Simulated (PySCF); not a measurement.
Isomers of C7H4F2, one GFN2-xTB conformer each. Single-point energies are computed at PBE0/pcSseg-1 (PySCF, gas phase, no added dispersion term), electronic only.

```tsv
SMILES	GFN2-xTB relative energy (kcal/mol)
FC1(F)c2ccccc21	1.9
C#C/C=C(\F)C#CCF	42.8
Fc1cc(F)c2c(c1)C2	0.0
```

**Question.** What does PBE0/pcSseg-1 give for the same structures?

**Answer.** 
| SMILES | PBE0/pcSseg-1 E (Eh) | PBE0/pcSseg-1 (kcal/mol) | GFN2-xTB (kcal/mol) | point group |
| --- | --- | --- | --- | --- |
| FC1(F)c2ccccc21 | -468.18745 | 0.0 | 1.9 | C2v |
| Fc1cc(F)c2c(c1)C2 | -468.17778 | 6.1 | 0.0 | Cs |
| C#C/C=C(\F)C#CCF | -468.10035 | 54.7 | 42.8 | Cs |

GFN2-xTB puts Fc1cc(F)c2c(c1)C2 lowest instead; measured from each level's own lowest isomer, the values differ by up to 11.9 kcal/mol (C#C/C=C(\F)C#CCF: 42.8 against 54.7). As drawn, the lowest has an aromatic ring, a three-membered ring and two fluorines on one carbon, which the highest lacks; the highest has a C≡C bond and a C=C bond outside aromatic rings, which the lowest lacks.

**Question.** Which frontier levels, dipoles and rotational constants go with these structures?

**Answer.** 
```csv
SMILES,"HOMO (eV, PBE0/pcSseg-1)",LUMO (eV),dipole (D),"A, B, C (MHz)"
FC1(F)c2ccccc21,-8.11,-1.34,3.50,"3738, 1220, 1099"
Fc1cc(F)c2c(c1)C2,-7.22,-0.70,1.78,"2475, 1590, 974.3"
C#C/C=C(\F)C#CCF,-6.93,-1.82,0.91,"5164, 579.0, 522.4"
```

Run times: 3 timed runs behind this (PBE0/pcSseg-1 NMR shielding; inputs of 13 atoms) took 22 to 35 s of wall time each, on one thread of Intel Xeon Platinum 8488C (where recorded). Some hosts were shared with other jobs.
